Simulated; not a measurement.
Question: Valence configurations of Es II (all share [Rn]). Calculated with a radial shooting solver on a logarithmic mesh with Libxc functionals: Dirac Kohn-Sham, PBE, spin-unpolarised, spherical densities, point nucleus; open shells are shared between the two j in proportion to 2j + 1. Order these by energy: 5f11 7s1; 5f10.5 7s1.5; 5f10 7s2; 5f8 6d2 7s2; 5f9 7s1 7p2; 5f11.5 7s0.5; 5f11 6d1; 5f11 7p1; 5f10 7s1 7p1; 5f12.

Answer: From the lowest, in eV above it: 5f11.5 7s0.5 0.000; 5f11 7s1 0.337; 5f12 0.517; 5f10.5 7s1.5 1.635; 5f11 6d1 3.496; 5f10 7s2 3.985; 5f11 7p1 4.627; 5f10 7s1 7p1 8.936; 5f9 7s1 7p2 23.555; 5f8 6d2 7s2 27.080. NIST lists [Rn] 5f11 7s1 as the ground configuration; this level of theory puts 5f11.5 7s0.5 lower, by 0.337 eV. The energies are those of spherical spin-averaged densities, not of single terms.

Run times: 10 timed runs behind this needed 0.3 to 0.33 s of wall time each (median 0.32 s), on one thread (processor not recorded).
